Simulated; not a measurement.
Values are calculated unless marked as measured or tabulated.
All-electron atom: Rn43+ in [Kr] 4d7. Level of theory: scalar-relativistic Kohn-Sham, revPBE, spin-polarised, spherical densities, point nucleus; open shells are filled with parallel spins first (spin-orbit coupling, left out, can overturn this in heavy ions) (a radial shooting solver on a logarithmic mesh with Libxc functionals).

Local quantities along the radius. ELF = 1/(1 + alpha^2) is the electron localisation function; alpha = (tau - tau_W)/tau_unif compares the Pauli kinetic energy density with that of the uniform gas (summed over spins). tau is taken from the large components.

```
   r/bohr * ELF (the largest magnitude, 0.999, reaches the edge; | marks zero)
 0.001417 |                                                      *
 0.001831 |                                                      *
 0.002365 |                                                      *
 0.003055 |                                                      *
 0.003946 |                                                      *
 0.005097 |                                                      *
 0.006531 |                                                     *
 0.008437 |                                                    *
   0.0109 |                                               *
  0.01408 |                                  *
  0.01819 |                    *
  0.02349 |                  *
  0.03035 |                            *
  0.03889 |                                      *
  0.05023 |                                       *
  0.06489 |                           *
  0.08382 |                  *
   0.1083 |                              *
   0.1399 |                                        *
   0.1792 |                              *
   0.2315 |           *
   0.2991 |                                 *
   0.3863 |                                           *
    0.499 |                                 *
   0.6446 |      *
    0.826 *
    1.067 *
```

On this mesh the ELF has minima near r = 0.021, 0.084, 0.23 bohr, which separate the shells, and maxima near 0.044 (0.74), 0.14 (0.75), 0.39 (0.81).

The calculation behind this took 0.28 s of wall time on one thread (processor not recorded).
